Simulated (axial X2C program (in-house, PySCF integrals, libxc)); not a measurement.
## Spin–orbit effects along a row: molecules with Na, PBE0

Computed with an in-house all-electron X2C program for linear molecules (integrals from PySCF), spin-free (one-electron X2C) or two-component (2c: spin–orbit coupling with atomic mean-field Coulomb and Gaunt terms, which also bring small scalar terms), in Dyall basis sets with cores contracted in-house; open shells are unrestricted.

Basis sets: At dyall-cv3z, Ba dyall-cv3z, Bi dyall-cv3z, Cs dyall-cv3z, Ir dyall-cv3z, Na dyall-cv3z, Os dyall-cv3z, Tl dyall-cv3z, W dyall-cv3z.

```
molecule   spin-free state  Re (Å)  ωe (cm⁻¹)  De (eV)  2c state  Re 2c (Å)  ωe 2c (cm⁻¹)  De 2c (eV)
    NaCs    M_S = 0, Λ = 0   3.898       98.2     0.58     Ω = 0      3.896          98.2        0.58
    NaBa  M_S = 1/2, Λ = 0   3.923       98.5     0.37   Ω = 1/2      3.920          98.7        0.37
     NaW  M_S = 5/2, Λ = 0   2.938      175.3      n/a   Ω = 5/2      2.936         175.6         n/a
    NaOs                 ?       ?          ?        ?         ?          ?             ?           ?
    NaIr    M_S = 1, Λ = 3   2.692      229.6     1.74     Ω = 3      2.664         227.8        1.80
    NaTl    M_S = 0, Λ = 0   3.255      136.6     0.74     Ω = 0      3.157         133.9        0.52
    NaBi    M_S = 1, Λ = 0   2.976      191.9     1.14     Ω = 1      2.975         175.6        0.91
    NaAt    M_S = 0, Λ = 0   2.791      239.6     2.97     Ω = 0      2.813         228.9        2.24
```

Estimate the 2c Re and ωe of NaOs as the mean of its neighbours in the table.

Re ≈ 2.800 Å, ωe ≈ 201.7 cm⁻¹. The PBE0 runs give the row below, so the estimate misses by 0.001 Å and -1.2 cm⁻¹.

| molecule | spin-free state | Re (Å) | ωe (cm⁻¹) | De (eV) | 2c state | Re 2c (Å) | ωe 2c (cm⁻¹) | De 2c (eV) |
| --- | --- | --- | --- | --- | --- | --- | --- | --- |
| NaOs | M_S = 3/2, Λ = 0 | 2.683 | 227.4 | 1.22 | Ω = 7/2 | 2.799 | 202.9 | 1.05 |

Each entry is the lowest single determinant of a limited PBE0 search at one distance. De goes to single-determinant-based atoms at the same level (for ions the charge split of lowest energy) and is withheld (n/a) where an atom does not fit its ground term or J level. Main or longest-lived isotopes. One determinant is a doubtful description, or other states lie close, for NaW, NaOs, NaIr, NaTl, NaBi; these need not be ground states, and all values refer to the states named. Some open-shell Ω = 0 determinants are out of reach, so the Ω given for NaBi need not be the lowest component. With several unpaired electrons the Ω given is that of one determinant, not necessarily of the lowest component. The functionals have no current term, which raises determinants with orbital currents. The lowest determinant changes configuration between the Hamiltonians for NaOs, NaIr, so two states are compared there.

Cost: 16 timed runs behind this (inputs of 2 atoms) took 2.3 to 17 s of wall time each (median 8.9 s), on one thread of various AMD EPYC and Arm Neoverse processors. The hosts were shared, so the times are rough.
